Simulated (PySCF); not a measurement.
H12N4NiO (charge +2) (charge 2, multiplicity 3), TPSSh-D3(BJ)/def2-TZVP // r2SCAN-D4/def2-SVP (PySCF). The run hit its time limit unfinished.

```python
import json, numpy as np
from pyscf import gto, dft
from fastk import lowrank_exchange
atoms = """
Ni     0.000258    -0.001916     0.062152
O      0.007062    -0.002396     1.870116
N      1.937249    -0.007773     0.176032
H      2.231098    -0.803631     0.757565
H      2.474988    -0.041949    -0.701370
H      2.256508     0.815474     0.703068
N      0.001192     1.987380    -0.406943
H      0.803938     2.302094    -0.966702
H     -0.821535     2.311947    -0.930689
H      0.022179     2.558175     0.449804
N     -1.935690     0.002386     0.190973
H     -2.479922     0.064042    -0.680894
H     -2.255564    -0.834445     0.695767
H     -2.220339     0.782302     0.798213
N     -0.004556    -1.981371    -0.441927
H     -0.810704    -2.285347    -1.002804
H      0.814882    -2.296790    -0.976370
H     -0.020943    -2.568182     0.404108
"""
def scf(charge, spin, dm0=None):
    mol = gto.M(atom=atoms, basis='def2-tzvp', ecp={}, charge=charge, spin=spin, verbose=4, max_memory=15120)
    mf = dft.KS(mol, xc='tpssh').density_fit(auxbasis="def2-universal-jkfit")
    mf.disp = 'd3bj'
    mf.grids.level = 3
    mf.conv_tol = 1e-8
    mf.max_cycle = 120
    mf.level_shift = 0.25
    mf.kernel(dm0)
    if not mf.converged:
        mf = mf.newton().run(mf.mo_coeff, mf.mo_occ).undo_soscf()
    return mf
mf = scf(2, 2)
lowrank_exchange(mf)  # same exchange matrices as the stock routine, built faster for response steps
fine = mf.grids; mf.grids = dft.gen_grid.Grids(mf.mol).set(level=2).build()  # coarser grid for the stability test alone
mo, _, stable, _ = mf.stability(return_status=True); mf.grids = fine
if not stable:
    mf.kernel(mf.make_rdm1(mo, mf.mo_occ))
e, occ = np.ravel(mf.mo_energy), np.ravel(mf.mo_occ)
ev = 27.211386245988
occupied, empty = np.sort(e[occ > 0]) * ev, np.sort(e[occ == 0]) * ev
print("highest occupied levels (eV):", np.round(occupied[-6:], 3))
print("lowest empty levels (eV):", np.round(empty[:6], 3))
res = dict(converged=bool(mf.converged), energy=mf.e_tot, dispersion=float(mf.get_dispersion()) if mf.do_disp() else 0.0, nlc=bool(mf.do_nlc()), nao=mf.mol.nao, cycles=mf.cycles,
           occupied=occupied[-8:].tolist(), empty=empty[:8].tolist(), dipole=mf.dip_moment().tolist(), s2=float(mf.spin_square()[0]),
           mulliken=mf.mulliken_pop(verbose=3)[1].tolist(), meta_lowdin=mf.mulliken_meta(verbose=3)[1].tolist())
res["spin_pop"] = mf.mulliken_spin_pop(verbose=3)[1].tolist()
json.dump(res, open("result.json", "w"))
```

The last lines of the output:

```
  HOMO = -0.55415418517  LUMO = -0.21495780924  gap/eV = 9.23000
cycle= 120 E= -1809.36454742877  delta_E= 4.39e-06  |g|= 0.00247  |ddm|= 0.0024
SCF not converged.
SCF energy = -1809.36454742877 after 120 cycles  <S^2> = 2.0374921  2S+1 = 3.0248915

******** <class 'pyscf.soscf.newton_ah.SecondOrderDFUKS'> ********
method = SecondOrderDFUKS
initial guess = minao
damping factor = 0
level_shift factor = 0.25
DIIS = <class 'pyscf.scf.diis.CDIIS'>
diis_start_cycle = 1
diis_space = 8
diis_damp = 0
SCF conv_tol = 1e-08
SCF conv_tol_grad = None
SCF max_cycles = 120
direct_scf = False
number electrons alpha = 38  beta = 36
XC library pyscf.dft.libxc version 7.1.2
    S. Lehtola, C. Steigemann, M. J. T. Oliveira, and M. A. L. Marques,  SoftwareX 7, 1–5 (2018)
XC functionals = tpssh
    V. N. Staroverov, G. E. Scuseria, J. Tao, and J. P. Perdew,  J. Chem. Phys. 119, 12129 (2003)
radial grids:
    Treutler-Ahlrichs [JCP 102, 346 (1995); DOI:10.1063/1.469408] (M4) radial grids

becke partition: Becke, JCP 88, 2547 (1988); DOI:10.1063/1.454033
grids dens level: 3
symmetrized grids: False
small_rho_cutoff = 0
******** <class 'pyscf.df.df_jk.DFUKS'> Newton solver flags ********
SCF tol = 1e-08
conv_tol_grad = None
max. SCF cycles = 120
direct_scf = False
max_cycle_inner = 12
max_stepsize = 0.05
ah_start_tol = 1e+09
ah_level_shift = 0
ah_conv_tol = 1e-12
ah_lindep = 1e-14
ah_start_cycle = 1
ah_max_cycle = 40
ah_grad_trust_region = 2.5
kf_interval = 4
kf_trust_region = 5
canonicalization = True
Set conv_tol_grad to 0.0001
  alpha nocc = 38  HOMO = -0.574845321077661  LUMO = -0.456963849642943
  beta  nocc = 36  HOMO = -0.554179852166677  LUMO = -0.465154248471509
  HOMO = -0.554179852167  LUMO = -0.465154248472  gap/eV = 2.42251
Initial guess E= -1809.36454742877  |g|= 0.00246849
macro= 0  E= -1809.36487567127  delta_E= -0.000328242  |g|= 0.00246849  2 KF 11 JK
macro= 1  E= -1809.36504852092  delta_E= -0.00017285  |g|= 0.0251301  3 KF 15 JK
macro= 2  E= -1809.36622042766  delta_E= -0.00117191  |g|= 0.00826899  3 KF 10 JK
macro= 3  E= -1809.36633479328  delta_E= -0.000114366  |g|= 0.0013766  4 KF 18 JK
macro= 4  E= -1809.36633770663  delta_E= -2.91335e-06  |g|= 0.000101336  3 KF 17 JK
macro= 5  E= -1809.36633770664  delta_E= -1.09139e-11  |g|= 3.10234e-05  1 KF 2 JK
Canonicalize SCF orbitals
macro X = 6  E=-1809.36633770664  |g|= 3.10234e-05  total 17 KF 80 JK
converged SCF energy = -1809.36633770664  <S^2> = 2.0387007  2S+1 = 3.0256904
tot grids = 132680
```
